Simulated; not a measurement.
The structure below was handed to an optimiser as a first guess. BH4, start shape: trigonal monopyramidal.

```xyz
5

B      0.0000     0.0000    -0.2344
H      0.0000     0.0000     0.9375
H      1.1718     0.0000    -0.2344
H     -0.5859     1.0148    -0.2344
H     -0.5859    -1.0148    -0.2344
```
Charge 0, spin multiplicity 2.

Q: Does this structure survive relaxation with Hartree-Fock/6-31G*, unrestricted, and what comes out?

A: After 17 energy evaluations the energy has fallen by 87.7 kJ/mol and it ends as separated BH3 + H (closest contact B1···H2 3.5 Å), SMILES B.[H]. Against the intended bonding: No longer counted as bonds: B1–H2 (1.17 → 3.54 Å). The end point (C3v): minimum of the loosely bound pieces.

Final geometry:
```xyz
5

B      0.0000     0.0000    -0.7083
H      0.0000     0.0000     2.8348
H      1.1883     0.0000    -0.7089
H     -0.5941     1.0291    -0.7088
H     -0.5941    -1.0291    -0.7088
```

At the end point <S²> = 0.75. Which piece holds the spin is not read from the run. Distances between the pieces and their soft modes are only loosely converged. Bonds are judged by distance (1.2 times the sum of covalent radii, 1.32 for bridging hydrogen, 1.5 where pieces are held stiffly; atoms across a flat four-ring of two O, N, S or halogen bridges, and doubly bridged s-block atoms, are not joined).
